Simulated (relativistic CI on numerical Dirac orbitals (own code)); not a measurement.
## Forbidden lines of Fr⁴⁶⁺

These numbers are calculated, not measured: Dirac-Coulomb-Breit CI, separate exchange-only KLI orbitals for each configuration, model QED, unscaled Slater integrals (own radial code, finite nucleus).

Configurations in the expansion (outside the closed core [Ar] 3d10): 4s²4p⁶4d⁵, 4s²4p⁶4d⁴4f, 4s²4p⁵4d⁶, 4s4p⁶4d⁵4f, 4p⁶4d⁷, 4p⁵4d⁸, 4s²4p⁶4d³5s², 4s²4p⁶4d²4f5s², 4s4p⁶4d³4f5s². Double excitations out of closed p, d and f shells are left out; levels of such configurations are missing from the list, as are those of other unlisted configurations, and high levels can miss mixing partners.

```csv
λ vac (nm),Lower,Upper,Type,A (s⁻¹),log gf
24.622,4s²4p⁶4d⁵ ⁶S5/2 [2],4s²4p⁶4d⁵ ⁴P3/2 [17],M1,4.15e+05,-4.82
24.975,4s²4p⁶4d⁵ ⁴G7/2 [3],4s²4p⁶4d⁵ ⁴F5/2 [21],M1,3.42e+05,-4.72
25.405,4s²4p⁶4d⁵ ⁴D3/2 [4],4s²4p⁶4d⁵ ⁴F5/2 [21],M1,1.63e+05,-5.02
25.994,4s²4p⁶4d⁵ ⁴G7/2 [3],4s²4p⁶4d⁵ ²H9/2 [19],M1,1.49e+05,-4.82
26.622,4s²4p⁶4d⁵ ²H11/2 [5],4s²4p⁶4d⁵ ²H9/2 [19],M1,1.81e+05,-4.71
27.004,4s²4p⁶4d⁵ ⁶S5/2 [2],4s²4p⁶4d⁵ ⁴D7/2 [12],M1,2.16e+05,-4.72
27.327,4s²4p⁶4d⁵ ²G9/2 [6],4s²4p⁶4d⁵ ²G7/2 [20],M1,1.65e+05,-4.83
27.695,4s²4p⁶4d⁵ ⁴G7/2 [3],4s²4p⁶4d⁵ ²F5/2 [18],M1,2.71e+05,-4.73
27.812,4s²4p⁶4d⁵ ²D5/2 [7],4s²4p⁶4d⁵ ²D3/2 [22],M1,2.09e+05,-5.01
28.204,4s²4p⁶4d⁵ ²G9/2 [6],4s²4p⁶4d⁵ ²H9/2 [19],M1,5.46e+05,-4.19
28.224,4s²4p⁶4d⁵ ⁴D3/2 [4],4s²4p⁶4d⁵ ²F5/2 [18],M1,1.18e+05,-5.07
28.667,4s²4p⁶4d⁵ ⁴D3/2 [4],4s²4p⁶4d⁵ ⁴P3/2 [17],M1,7.11e+05,-4.46
29.149,4s²4p⁶4d⁵ ²D5/2 [1],4s²4p⁶4d⁵ ⁴D3/2 [4],M1,7.87e+05,-4.40
29.249,4s²4p⁶4d⁵ ⁴D3/2 [4],4s²4p⁶4d⁵ ⁴D1/2 [15],M1,7.12e+05,-4.74
29.384,4s²4p⁶4d⁵ ²H11/2 [5],4s²4p⁶4d⁵ ²I13/2 [16],M1,1.17e+05,-4.67
29.721,4s²4p⁶4d⁵ ²F7/2 [9],4s²4p⁶4d⁵ ⁴F5/2 [21],M1,3.02e+05,-4.62
29.736,4s²4p⁶4d⁵ ²D5/2 [1],4s²4p⁶4d⁵ ⁴G7/2 [3],M1,3.57e+05,-4.42
30.116,4s²4p⁶4d⁵ ⁴G7/2 [3],4s²4p⁶4d⁵ ⁴G9/2 [14],M1,3.06e+05,-4.38
30.158,4s²4p⁶4d⁵ ⁶S5/2 [2],4s²4p⁶4d⁵ ⁶S5/2 [11],M1,1.41e+06,-3.94
30.962,4s²4p⁶4d⁵ ²H11/2 [5],4s²4p⁶4d⁵ ⁴G9/2 [14],M1,1.98e+05,-4.55
31.272,4s²4p⁶4d⁵ ⁴G7/2 [3],4s²4p⁶4d⁵ ⁴D7/2 [12],M1,3.14e+05,-4.43
31.702,4s²4p⁶4d⁵ ²H11/2 [5],4s²4p⁶4d⁵ ⁴G11/2 [13],M1,5.02e+05,-4.04
31.720,4s²4p⁶4d⁵ ²D5/2 [7],4s²4p⁶4d⁵ ²F5/2 [18],M1,3.01e+05,-4.56
32.279,4s²4p⁶4d⁵ ²D5/2 [7],4s²4p⁶4d⁵ ⁴P3/2 [17],M1,2.58e+05,-4.79
33.971,4s²4p⁶4d⁵ ²G9/2 [6],4s²4p⁶4d⁵ ⁴G11/2 [13],M1,8.43e+04,-4.76
34.527,4s²4p⁶4d⁵ ²G9/2 [6],4s²4p⁶4d⁵ ⁴D7/2 [12],M1,1.99e+05,-4.55
34.994,4s²4p⁶4d⁵ ²D5/2 [1],4s²4p⁶4d⁵ ⁶S5/2 [2],M1,7.50e+05,-4.08
35.581,4s²4p⁶4d⁵ ⁴G7/2 [3],4s²4p⁶4d⁵ ⁶S5/2 [11],M1,1.03e+05,-4.93
36.501,4s²4p⁶4d⁵ ²D5/2 [7],4s²4p⁶4d⁵ ⁴D7/2 [12],M1,1.34e+05,-4.67
37.736,4s²4p⁶4d⁵ ²D3/2 [10],4s²4p⁶4d⁵ ⁴F5/2 [21],M1,1.89e+05,-4.62
```

Terms are leading LS components. Brackets give the number of a level in order of energy, since labels repeat. The list gives strong lines, with weight on those to low levels, among the lowest 200 of 1946 levels, so that lines to higher ones, which can be the strongest, are missing. Levels whose partners in the same complex of configurations lie outside the list can be far off, and so can their lines. Rates are taken at the computed energies, electric ones in the length gauge.

At this charge energies of transitions that change n are usually good to better than 1 %, and those within a shell (Δn = 0) to a few per cent.

LS names give the leading component of a level, which can be under half, so a name can repeat, a term be missing and a line seem to break the LS rules.

Time and hardware: the run behind this needed 1.8 s of wall time on one thread of Intel Xeon Platinum 8259CL (Skylake/Cascade Lake). The host was shared, so the time is rough.
